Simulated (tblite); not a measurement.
Compound: C4H4FO2 (doublet state).
SMILES with atom numbers: `[O:1]=[CH:2]/[C:3]([F:4])=[C:5]\[CH2:6][OH:7]` (hydrogens: H8 on C2; H9, H10 on C6; H11 on O7)

Cartesian coordinates in Å at the GFN2-xTB level; atoms count from 1:
```xyz
11
C4H4FO2 angstrom
O      0.4666    0.9777    1.5911
C      1.3104    0.2844    1.0843
C      1.1457   -0.5040   -0.1507
F      2.2806   -1.1795   -0.4667
C      0.0816   -0.5468   -0.9189
C     -1.2830   -0.0477   -0.9365
O     -1.8633    0.1001    0.3314
H      2.3260    0.1846    1.5000
H     -1.2841    0.9060   -1.4957
H     -1.9263   -0.7461   -1.4860
H     -1.2488    0.5740    0.9217
```

Level: GFN2-xTB in tblite, geometry and Hessian alike; calculated harmonic values, unscaled, isolated species. Against measured fundamentals such values can be off by several per cent, at times by over 20. One conformer, not necessarily the lowest. Open shells enter through the occupations alone, without spin polarisation, and single modes of such species can be off by tens of per cent.

Harmonic wavenumbers (cm⁻¹): 91.8, 164.4, 198.7, 221.1, 289.7, 365.1, 409.5, 524.3, 572.0, 626.2, 789.9, 869.7, 891.6, 1031.7, 1081.3, 1096.7, 1142.5, 1249.1, 1311.5, 1323.6, 1392.0, 1655.0, 1766.2, 2797.2, 2826.2, 2918.9, 3311.4.

A = 4005, B = 2170, C = 1459 MHz; mass 103.020 u (most abundant isotopes); point group C1, symmetry number 1; spin multiplicity 2.

Zero-point energy?

½Σν̃ = 15459 cm⁻¹ = 44.20 kcal/mol.

What is S at 350 K and 1 bar for an ideal gas of classical rigid rotors and harmonic oscillators?

Translation 40.63, rotation 28.11, vibration 19.39, spin (R ln 2) 1.38: S = 89.5 cal/(mol K).

And Cp and H(350 K) − H(0)?

Cp = 29.83 cal/(mol K), of which vibrations give 21.89 (their classical limit is 27 R = 53.7); H(350 K) − H(0) = 6.61 kcal/mol without the zero-point energy, 3.83 from vibrations.

How do the functions run with temperature in this model?

```
 T (K)  S (cal/(mol K))  Cp (cal/(mol K))  H − H(0) (kcal/mol)  G − H(0) (kcal/mol)  ln q(vib)
    50             55.4               9.9                 0.42                -2.34       0.09
   100             63.5              14.1                 1.02                -5.33       0.54
298.15             85.0              26.9                 5.14               -20.19       3.43
373.15             91.5              31.1                 7.32               -26.81       4.61
   500            101.4              36.9                11.65               -39.05       6.60
   750            118.0              44.8                21.94               -66.55      10.32
  1000            131.6              49.6                33.78               -97.80      13.73
```

q(vib) and H(0) count from the zero-point level.

Which modes carry the vibrational entropy at 350 K?

91.8 cm⁻¹: 3.94; 164.4 cm⁻¹: 2.80; 198.7 cm⁻¹: 2.44; 221.1 cm⁻¹: 2.24; 289.7 cm⁻¹: 1.75; 365.1 cm⁻¹: 1.36 cal/(mol K); the other 21 give 4.86 together.

What must be added to the electronic energy to get the Gibbs energy at 350 K and 1 bar?

ZPE + [H(350 K) − H(0)] − T·S = 44.20 + 6.61 − 31.33 = 19.48 kcal/mol.

Blend soft modes into free rotors: weight 1/[1 + (100 cm⁻¹/ν̃)⁴] for the oscillator and the rest for a rotor with moment μB/(μ + B), μ = h/(8π²ν), B = 10⁻⁴⁴ kg m². What vibrational entropy results?

18.87 cal/(mol K) in place of 19.39, which changes −T·S at 350 K by +0.18 kcal/mol.

Hindered rotation and anharmonicity are outside this model. Other conformers, if any are populated, would add a mixing term that is left out. The structure is chiral; the term R ln 2 for an equal mix with its mirror image is left out.

Time: 0.23 s of wall time. Hardware: one thread of an Arm Neoverse V1 (shared host). The figure is for the frequency step alone.
